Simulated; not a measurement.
Species: Re+. Configuration: [Xe] 4f14 5d5 6s1.

Method: Dirac Kohn-Sham, PBE, spin-unpolarised, spherical densities, point nucleus; open shells fill j = l - 1/2 first; computed with a radial shooting solver on a logarithmic mesh with Libxc functionals.

Energy parts (eV):
part                       energy
total                  -454906.50
kinetic                 514579.20
electron-nucleus      -1137680.39
Hartree                 177249.03
exchange-correlation     -9054.33

Orbitals (lengths in bohr, moments of r in powers of bohr):
orbital  occ.  eigenvalue (eV)       <r^4>      <r>
1s1/2       2        -71570.49   5.455e-07  0.01803
2s1/2       2        -12405.86  0.00008120  0.07557
2p1/2       2        -11869.32  0.00004880  0.06246
2p3/2       4        -10429.46  0.00007195  0.07054
3s1/2       2        -2877.537    0.002990   0.1969
3p1/2       2        -2638.414    0.002634   0.1870
3p3/2       4        -2325.721    0.003510   0.2019
3d3/2       4        -1924.842    0.002372   0.1765
3d5/2       6        -1856.980    0.002588   0.1811
4s1/2       2        -606.2320     0.06974   0.4404
4p1/2       2        -506.5203     0.07590   0.4450
4p3/2       4        -433.5739      0.1011   0.4784
4d3/2       4        -270.0681      0.1282   0.4934
4d5/2       6        -256.5924      0.1403   0.5048
4f5/2       6         -50.8548      0.3908   0.5763
4f7/2       8         -48.3440      0.4193   0.5852
5s1/2       2         -92.3872       2.152    1.037
5p1/2       2         -62.3200       3.305    1.139
5p3/2       4         -51.3828       4.714    1.241
5d3/2       4         -13.2567       29.97    1.823
5d5/2       1         -12.3406       35.28    1.894
6s1/2       1         -12.5805       134.1    2.877

The highest occupied level is 5d5/2 at -12.341 eV. Summed over all electrons, <r^2> = 53.32 bohr^2, which gives a Langevin (diamagnetic) susceptibility term of -42.2 x 10^-6 cm^3/mol. For comparison, the ionisation energy in NIST's Atomic Spectra Database is 16.6 eV (semi-empirical). In exact Kohn-Sham theory the highest level is minus the ionisation energy, but local and semilocal functionals leave it too shallow, through self-interaction and a potential that decays too fast; potentials with the right tail come closer.

Beside tabulated values, note that spin-unpolarised runs miss the spin-polarisation part of the exchange energy of open shells.

The calculation behind this needed 0.25 s on one thread (processor not recorded).
